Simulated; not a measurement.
`B[SiH2]CCl` + H–F → `B[SiH2]CF` + HCl  (substitution at a C–Cl bond)

Gas-phase electronic energies from the program, PBE0-D4/def2-TZVP geometries. CBS: MP2 limit from def2 TZ/QZ plus the TZ coupled-cluster correction, frozen cores. This one scheme is used for every species. DFT in def2-TZVPP. Each species was taken in one conformer, which may not be the lowest. Close contacts that the SMILES don't draw, and that count in the energies: Cl···B 2.22 Å in `B[SiH2]CCl`.

CCSD(T)/CBS gives +46.6 kJ/mol.

(1) Another level gave +56.2 kJ/mol. Which?
A. CCSD/def2-TZVPP
B. PBE/def2-TZVPP
C. MP2/def2-TZVPP
D. LDA (SPW92)/def2-TZVPP

Largest T1 diagnostic among the species: 0.012.

## Answers

(1) C. MP2/def2-TZVPP 56.2, PBE 44.4, LDA (SPW92) 65.5, CCSD/def2-TZVPP 31.0 kJ/mol.

The D4 term adds +11.0 kJ/mol with B3LYP and +5.5 kJ/mol with PBE0; it sums over pairs of atoms, weighted by their polarisabilities, and B3LYP, whose exchange is more repulsive, gets the larger term. In def2-TZVPP, CCSD(T) changes the Hartree–Fock value by +52.2 kJ/mol (the triples alone add +9.5 kJ/mol) and MP2 changes it by +67.9 kJ/mol. Leaving LDA and LC-ωPBE aside and taking each functional with its dispersion term where it has one, the values, not all of them listed here, spread over 28.5 kJ/mol, from BHLYP-D4 to revPBE-D4. LDA lies +21.0 kJ/mol from PBE without D4.

B3LYP here is the variant with VWN-RPA as its local correlation; programs differ in this.

CCSD(T)/CBS has its own doubt, a few kJ/mol and more with outer-core shells, so smaller differences from it don't rank the levels.

Wall-clock times of runs on species here (2 to 10 atoms): revPBE-D4/def2-TZVPP single point (4 runs), 0.15 to 2.9 s each; BHLYP-D4/def2-TZVPP single point (4 runs), 0.2 to 4 s each; PBE0-D4/def2-TZVP relaxation (4 runs), 0.65 to 60 s each; PBE0-D4/def2-TZVP vibrational analysis (4 runs), 1.2 s to 2.9 min each. They ran on 2 threads of Arm Neoverse V2 (where recorded). Some hosts were shared, and the program was a development build.
